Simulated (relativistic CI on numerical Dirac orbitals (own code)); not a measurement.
## Fl⁶¹⁺: q coefficients and field-shift factors

Method of calculation: Dirac-Coulomb-Breit CI, orbitals from a KLI potential per configuration, derivatives by finite differences, unscaled Slater integrals, QED left out (own radial code, finite nucleus).

CI space (outside the closed core [Kr] 4d10): 4f7.

With x = (α/α₀)² − 1 an excitation energy changes as ω = ω₀ + qx; K = 2q/ω₀ is the relative enhancement. Terms are leading LS components, so labels can repeat. The field-shift factor is F = δν/δ⟨r²⟩ for the transition from the lowest level.

Lowest level 4f7 4D°_7/2.

```csv
Level,ω₀ (cm⁻¹),q (cm⁻¹),K,F (GHz/fm²)
4f7 6P°_7/2,292893,344700,2.35,150
4f7 4H°_9/2,356231,330100,1.85,150
4f7 4F°_5/2,359637,337200,1.88,153
4f7 4K°_17/2,368972,317300,1.72,149
4f7 2H°_11/2,399460,330100,1.65,155
4f7 2F°_7/2,403504,338300,1.68,157
4f7 2I°_13/2,406021,325200,1.6,154
4f7 2G°_9/2,424649,331700,1.56,157
4f7 4S°_3/2,427795,354200,1.66,165
4f7 4I°_15/2,437037,329600,1.51,159
4f7 4H°_11/2,464514,336400,1.45,163
4f7 4D°_5/2,473975,346200,1.46,166
4f7 2I°_13/2,483638,332700,1.38,163
```

At this charge energies of transitions that change n are usually good to better than 1 %, and those within a shell (Δn = 0) to a few per cent.
